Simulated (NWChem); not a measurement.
|  | SMILES | formula | geometry optimised at |
|---|---|---|---|
| A | S[TeH] | H2TeS | PBE0/def2-SVP |
| B | [I][InH][I] | InHI2 | PBE-D3(BJ)/def2-SVP |
| C | [SiH3][Te][SiH3] | Si2H6Te | PBE0/def2-SVP |
| D | NB1C=NCO1 | C2H5BN2O | PBE0/def2-SVP |

Q: Rank by vertical ionisation energy (ΔSCF), lowest first, as NWChem gives it at B3LYP/def2-SVP; def2 core potentials past Kr. Flexible species stand in one conformer each, which need not be the lowest.

A: C (8.44 eV), A (8.87 eV), B (9.31 eV), D (9.71 eV)
